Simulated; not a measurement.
Species: No III. Configuration: [Hg] 5f14 6p5 7p1 (not the ground configuration).

Method: Dirac Kohn-Sham, PBE, spin-unpolarised, spherical densities, point nucleus; open shells fill j = l - 1/2 first; computed with a radial shooting solver on a logarithmic mesh with Libxc functionals.

Energy parts (eV):
| part | energy |
|---|---|
| total | -1001660.68 |
| kinetic | 1320700.19 |
| electron-nucleus | -2672339.78 |
| Hartree | 365859.31 |
| exchange-correlation | -15880.41 |

Orbitals (lengths in bohr, moments of r in powers of bohr; r(max) is where P^2 peaks):
orbital	occ.	eigenvalue (eV)	<r^4>	r(max)	<r^2>	<1/r>
1s1/2	2	-150020.0	1.095e-07	0.006594	0.0001916	151.4
2s1/2	2	-29196.61	0.00001404	0.04101	0.002774	39.23
2p1/2	2	-28220.55	7.768e-06	0.02829	0.001864	38.99
2p3/2	4	-21720.59	0.00001799	0.03864	0.003020	25.71
3s1/2	2	-7612.818	0.0005001	0.1167	0.01808	14.02
3p1/2	2	-7173.917	0.0004166	0.1073	0.01608	13.87
3p3/2	4	-5635.800	0.0007651	0.1276	0.02210	10.34
3d3/2	4	-4979.822	0.0004709	0.09730	0.01636	10.24
3d5/2	6	-4689.854	0.0005552	0.1025	0.01792	9.621
4s1/2	2	-2062.251	0.009672	0.2587	0.08222	5.998
4p1/2	2	-1859.602	0.009615	0.2539	0.08105	5.869
4p3/2	4	-1438.350	0.01641	0.2920	0.1064	4.662
4d3/2	4	-1128.820	0.01623	0.2784	0.1031	4.491
4d5/2	6	-1055.146	0.01863	0.2888	0.1107	4.271
4f5/2	6	-647.2385	0.01690	0.2401	0.09903	4.038
4f7/2	8	-626.5329	0.01804	0.2445	0.1025	3.955
5s1/2	2	-491.4325	0.1548	0.5241	0.3330	2.728
5p1/2	2	-407.2630	0.1779	0.5343	0.3540	2.608
5p3/2	4	-296.4505	0.3092	0.6095	0.4660	2.142
5d3/2	4	-175.9924	0.4685	0.6425	0.5587	1.922
5d5/2	6	-159.8014	0.5503	0.6657	0.6045	1.831
6s1/2	2	-84.2089	3.751	1.097	1.613	1.128
6p1/2	2	-58.9990	5.955	1.186	1.998	1.002
6p3/2	3	-41.8303	12.64	1.406	2.894	0.8035
5f5/2	6	-27.3893	3.337	0.7780	1.257	1.315
5f7/2	8	-25.0140	3.978	0.7952	1.356	1.272
7p1/2	1	-13.6374	303.2	3.218	14.45	0.3480
7p3/2	0	-11.5439	524.7	3.776	19.19	0.3002

The highest occupied level is 7p1/2 at -13.637 eV. The density falls to 0.001 e/bohr^3 at r = 4.37 bohr. Summed over all electrons, <r^2> = 61.44 bohr^2, which gives a Langevin (diamagnetic) susceptibility term of -48.7 x 10^-6 cm^3/mol.

Cost: the calculation behind this took 0.18 s of wall time on one thread (processor not recorded).
